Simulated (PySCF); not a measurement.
The PySCF input:
```python
from pyscf import gto, scf, cc

mol = gto.Mole()
mol.atom = '''
    O     0.49639997    0.07749188    1.46274063
    P     0.07763513   -0.00187854   -0.06678288
    O     1.18776102   -0.02874031   -1.02172942
    O    -0.88586825   -1.26330432   -0.10643158
    O    -0.92691551    1.21766505   -0.22393643
    H     1.27103163    0.62878945    1.55130795
    H    -0.37287092   -2.04878771   -0.28441190
    H    -1.03370548    1.42327804   -1.15029845
'''
mol.basis = 'sto-3g'
mol.verbose = 4
mol.build()

mf = scf.RHF(mol)
mf.kernel()

mycc = cc.CCSD(mf)
mycc.kernel()
et = mycc.ccsd_t()
print('E(CCSD(T)) = %.10f' % (mycc.e_tot + et))
```

What does this run give for the SCF-reference Mulliken (on the basis functions themselves) charges in atom order, total energy, number of basis functions, nuclear repulsion energy, coupled-cluster correlation energy (without the perturbative part), SCF-reference HOMO-LUMO gap?


| Quantity | Result |
|---|---|
| SCF-reference Mulliken (on the basis functions themselves) charges in atom order | O1 -0.48, P2 1.45, O3 -0.64, O4 -0.48, O5 -0.48, H6 0.21, H7 0.21, H8 0.21 |
| total energy | -634.113119 Ha |
| number of basis functions | 32 |
| nuclear repulsion energy | 281.6536 Eh |
| coupled-cluster correlation energy (without the perturbative part) | -0.2147 Eh |
| SCF-reference HOMO-LUMO gap | 19.72 eV |
